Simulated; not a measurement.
Values are calculated unless marked as measured or tabulated.
Ionisation ladder of rhodium, from Rh to Rh21+. Each ion is in the ground configuration listed by NIST, and IE = E(next ion) - E(this ion). Level of theory: scalar-relativistic Kohn-Sham, exchange-only LDA, spin-polarised, spherical densities, point nucleus; open shells are filled with parallel spins first (spin-orbit coupling, left out, can overturn this in heavy ions) (a radial shooting solver on a logarithmic mesh with Libxc functionals).

Rh: configuration [Kr] 4d8 5s1; E (hartree) -4775.32520; IE, Delta-SCF (eV) 7.360; -e(HOMO) (eV) 3.898; HOMO 4d down; IE, NIST (eV) 7.459; kind exp.; error (eV) -0.098
Rh+: configuration [Kr] 4d8; E (hartree) -4775.05471; IE, Delta-SCF (eV) 17.259; -e(HOMO) (eV) 11.704; HOMO 4d down; IE, NIST (eV) 18.080; kind semi-emp.; error (eV) -0.821
Rh2+: configuration [Kr] 4d7; E (hartree) -4774.42043; IE, Delta-SCF (eV) 29.443; -e(HOMO) (eV) 23.104; HOMO 4d down; IE, NIST (eV) 31.060; kind semi-emp.; error (eV) -1.617
Rh3+: configuration [Kr] 4d6; E (hartree) -4773.33841; IE, Delta-SCF (eV) 42.927; -e(HOMO) (eV) 36.002; HOMO 4d down; IE, NIST (eV) 42; kind theory; error (eV) +0.927
Rh4+: configuration [Kr] 4d5; E (hartree) -4771.76087; IE, Delta-SCF (eV) 62.945; -e(HOMO) (eV) 55.056; HOMO 4d up; IE, NIST (eV) 63; kind theory; error (eV) -0.055
Rh5+: configuration [Kr] 4d4; E (hartree) -4769.44769; IE, Delta-SCF (eV) 79.373; -e(HOMO) (eV) 71.014; HOMO 4d up; IE, NIST (eV) 80; kind theory; error (eV) -0.627
Rh6+: configuration [Kr] 4d3; E (hartree) -4766.53078; IE, Delta-SCF (eV) 96.677; -e(HOMO) (eV) 87.900; HOMO 4d up; IE, NIST (eV) 97; kind theory; error (eV) -0.323
Rh7+: configuration [Kr] 4d2; E (hartree) -4762.97798; IE, Delta-SCF (eV) 114.76; -e(HOMO) (eV) 105.61; HOMO 4d up; IE, NIST (eV) 115; kind theory; error (eV) -0.3
Rh8+: configuration [Kr] 4d1; E (hartree) -4758.76062; IE, Delta-SCF (eV) 133.53; -e(HOMO) (eV) 124.06; HOMO 4d up; IE, NIST (eV) 135; kind theory; error (eV) -1.5
Rh9+: configuration [Kr]; E (hartree) -4753.85346; IE, Delta-SCF (eV) 206.99; -e(HOMO) (eV) 196.18; HOMO 4p; IE, NIST (eV) 207.51; kind semi-emp.; error (eV) -0.5
Rh10+: configuration [Ar] 3d10 4s2 4p5; E (hartree) -4746.24680; IE, Delta-SCF (eV) 228.88; -e(HOMO) (eV) 217.96; HOMO 4p down; IE, NIST (eV) 228; kind theory; error (eV) +0.9
Rh11+: configuration [Ar] 3d10 4s2 4p4; E (hartree) -4737.83559; IE, Delta-SCF (eV) 250.80; -e(HOMO) (eV) 239.94; HOMO 4p down; IE, NIST (eV) 252; kind theory; error (eV) -1.3
Rh12+: configuration [Ar] 3d10 4s2 4p3; E (hartree) -4728.61883; IE, Delta-SCF (eV) 280.27; -e(HOMO) (eV) 268.58; HOMO 4p up; IE, NIST (eV) 277; kind theory; error (eV) +3.3
Rh13+: configuration [Ar] 3d10 4s2 4p2; E (hartree) -4718.31896; IE, Delta-SCF (eV) 303.93; -e(HOMO) (eV) 292.15; HOMO 4p up; IE, NIST (eV) 306; kind theory; error (eV) -2.1
Rh14+: configuration [Ar] 3d10 4s2 4p1; E (hartree) -4707.14968; IE, Delta-SCF (eV) 327.57; -e(HOMO) (eV) 315.87; HOMO 4p up; IE, NIST (eV) 331.6; kind semi-emp.; error (eV) -4.0
Rh15+: configuration [Ar] 3d10 4s2; E (hartree) -4695.11155; IE, Delta-SCF (eV) 389.14; -e(HOMO) (eV) 377.55; HOMO 4s; IE, NIST (eV) 389.3; kind theory; error (eV) -0.2
Rh16+: configuration [Ar] 3d10 4s1; E (hartree) -4680.81101; IE, Delta-SCF (eV) 417.41; -e(HOMO) (eV) 405.59; HOMO 4s up; IE, NIST (eV) 416.0; kind semi-emp.; error (eV) +1.4
Rh17+: configuration [Ar] 3d10; E (hartree) -4665.47135; IE, Delta-SCF (eV) 737.98; -e(HOMO) (eV) 709.27; HOMO 3d; IE, NIST (eV) 739; kind theory; error (eV) -1.0
Rh18+: configuration [Ar] 3d9; E (hartree) -4638.35102; IE, Delta-SCF (eV) 796.72; -e(HOMO) (eV) 767.32; HOMO 3d down; IE, NIST (eV) 794; kind theory; error (eV) +2.7
Rh19+: configuration [Ar] 3d8; E (hartree) -4609.07193; IE, Delta-SCF (eV) 856.83; -e(HOMO) (eV) 826.77; HOMO 3d down; IE, NIST (eV) 857; kind theory; error (eV) -0.2
Rh20+: configuration [Ar] 3d7; E (hartree) -4577.58411; IE, Delta-SCF (eV) 918.20; -e(HOMO) (eV) 887.53; HOMO 3d down; IE, NIST (eV) 921; kind theory; error (eV) -2.8
Rh21+: configuration [Ar] 3d6; E (hartree) -4543.84102; IE, Delta-SCF (eV) 980.71; -e(HOMO) (eV) 949.51; HOMO 3d down; IE, NIST (eV) 984; kind theory; error (eV) -3.3

Reference values: NIST Atomic Spectra Database (exp. = measured, semi-emp. = semi-empirical, theory = theoretical value adopted there). The ionisation energy per charge of the ion left behind rises most, in proportion, at Rh17+ ([Ar] 3d10), from 24.554 to 40.999 eV. Against the entries that are not theoretical the mean signed error is -2.0 % and the largest -5.2 %. Open shells are spherical and high-spin; term and fine-structure splittings are not resolved.

Time and hardware: 23 timed runs behind this took 0.13 to 0.23 s of wall time each (median 0.18 s), on one thread (processor not recorded).
